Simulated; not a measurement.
Cost and result up the ladder for RuCp(CO)2(eta1-allyl) (C10H10O2Ru) (23 atoms). The state is a singlet with charge 0. Geometry: PBE-D4/def2-SVP.

| atom | x (Å) | y (Å) | z (Å) |
| --- | --- | --- | --- |
| Ru1 | -0.404 | -0.004 | 0.503 |
| C2 | -2.293 | 1.107 | 1.171 |
| C3 | -2.691 | -0.069 | 0.467 |
| C4 | -2.216 | 0.042 | -0.895 |
| C5 | -1.539 | 1.296 | -1.018 |
| C6 | -1.567 | 1.956 | 0.252 |
| H7 | -2.506 | 1.333 | 2.223 |
| H8 | -3.267 | -0.905 | 0.881 |
| H9 | -2.378 | -0.687 | -1.698 |
| H10 | -1.053 | 1.675 | -1.925 |
| H11 | -1.148 | 2.944 | 0.477 |
| C12 | -0.043 | -1.818 | 0.624 |
| O13 | 0.134 | -2.968 | 0.694 |
| C14 | 0.678 | 0.353 | 1.966 |
| O15 | 1.307 | 0.606 | 2.916 |
| C16 | 1.301 | 0.203 | -0.820 |
| C17 | 2.550 | -0.464 | -0.385 |
| C18 | 3.073 | -1.587 | -0.921 |
| H19 | 1.437 | 1.303 | -0.883 |
| H20 | 0.960 | -0.184 | -1.802 |
| H21 | 3.080 | 0.005 | 0.466 |
| H22 | 2.583 | -2.102 | -1.765 |
| H23 | 4.001 | -2.034 | -0.531 |

The program on 2 threads of AMD EPYC 7R13 on a shared host and a share (18 GiB) of an NVIDIA H100 80GB HBM3. Times are rough, and most runs start from the orbitals of an earlier one. No level here is sound enough to serve as a yardstick. Binding counts from free atoms at the same level (Ru quintet, C triplet, H doublet, O triplet; other spins of the atoms weren't run), without zero-point energy or a counterpoise term.

In the def2 sets Ru takes a core potential; there is no spin–orbit coupling. B3LYP takes the VWN-RPA correlation. Correlated methods freeze 12 core orbitals; core or outer-core shells of Ru are correlated, in sets that lack core-valence functions. Single mean-field runs in def2-TZVP are fitted with def2-universal-jkfit.

Run but left out: HF/STO-3G, BHLYP-D4/def2-TZVP (restricted singlet, unstable in another Hartree–Fock run and untested here); CCSD(T)/def2-SVP (restricted singlet, unstable towards broken spin symmetry).

Correlated methods converge slowly with the basis.

```tsv
level	functions	binding energy per atom (eV)	remarks
BLYP-D4/def2-TZVP	472	4.95	restricted SCF unstable in HF
PBE0-D4/def2-TZVP (with forces)	472	4.96	restricted SCF unstable in HF
PBE0-D4/def2-SVP	249	5.02	restricted SCF unstable in HF
PBE-D4/def2-TZVP (with forces)	472	5.13	–
MP2/def2-TZVP	472	5.01	restricted SCF unstable in HF
B3LYP-D4/def2-TZVP	472	4.89	restricted SCF unstable in HF
PBE-D4/def2-SVP	249	5.20	restricted SCF unstable in HF
r2SCAN-D4/def2-TZVP	472	4.97	restricted SCF unstable in HF
```

Estimate how long each takes.

PBE-D4/def2-SVP 2.1 s; PBE0-D4/def2-SVP 2.2 s; B3LYP-D4/def2-TZVP 2.3 s; BLYP-D4/def2-TZVP 2.7 s; PBE-D4/def2-TZVP (with forces) 2.8 s; r2SCAN-D4/def2-TZVP 2.8 s; MP2/def2-TZVP 3 s; PBE0-D4/def2-TZVP (with forces) 3.4 s. On shared hardware such times vary by a factor of up to 3.
